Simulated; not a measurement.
The numbers below are computed, except where a source is named.
The americium ion Am4+, 91 electrons, occupied as [Xe] 4f14 5d10 5f5 6p6 7p2 (not the ground configuration). Level of theory: scalar-relativistic Kohn-Sham, BLYP, spin-polarised, spherical densities, finite nucleus; open shells are filled with parallel spins first (spin-orbit coupling, left out, can overturn this in heavy ions); Fermi nuclear charge, rms radius 5.9048 fm (a radial shooting solver on a logarithmic mesh with Libxc functionals).

Local quantities along the radius. ELF = 1/(1 + alpha^2) is the electron localisation function; alpha = (tau - tau_W)/tau_unif compares the Pauli kinetic energy density with that of the uniform gas (summed over spins); 4 pi r^2 rho is in e/bohr; -r V(r) is the screened charge that the Kohn-Sham potential of spin up presents (atomic units). tau is taken from the large components.

r (bohr)     ELF    alpha  4 pi r^2 rho  -r V(r)
0.0005291  1.000  0.01612         11.30    94.71
0.0007228  1.000  0.01790         17.19    94.57
0.0009875  1.000  0.02048         25.71    94.38
0.001349   0.999  0.02431         37.67    94.12
0.001843   0.999  0.03027         53.75    93.78
0.002538   0.998  0.04043         74.54    93.29
0.003467   0.997  0.05816         97.62    92.66
0.004737   0.991  0.09273         119.8    91.82
0.006472   0.973   0.1677         135.2    90.72
0.008841   0.893   0.3464         138.1    89.28
0.01208    0.633   0.7617         128.9    87.42
0.0165     0.360    1.334         121.3    85.06
0.02254    0.404    1.215         135.6    82.09
0.0308     0.662   0.7137         171.1    78.44
0.04241    0.734   0.6022         187.9    73.83
0.05794    0.483    1.035         161.6    68.44
0.07916    0.381    1.276         152.8    62.18
0.1081     0.669   0.7029         181.6    55.20
0.1477     0.579   0.8522         151.8    47.56
0.2018     0.322    1.450         113.5    39.56
0.2757     0.682   0.6833         133.5    31.74
0.3767     0.587   0.8388         91.63    24.59
0.5146     0.312    1.484         47.34    18.60
0.7087     0.662   0.7150         40.67    13.73
0.9682     0.450    1.106         23.07    10.06
1.323      0.401    1.221         12.02    7.673
1.807      0.407    1.206         5.377    6.161
2.469      0.085    3.282         1.620    5.251
3.373      0.588   0.8370        0.9774    5.008
4.607      0.477    1.048        0.2725    4.588
6.294      0.031    5.604       0.01549    4.321
8.599      0.000    114.3     0.0001229    4.166

On this mesh the ELF has minima near r = 0.019, 0.067, 0.20, 0.51, 1.1, 2.5 bohr, which separate the shells, and maxima near 0.036 (0.74), 0.13 (0.70), 0.32 (0.71), 0.71 (0.66), 1.5 (0.48), 4.0 (0.64).

The run behind this took 0.44 s on one thread of Arm Neoverse N1. The host was shared, so the time is rough.
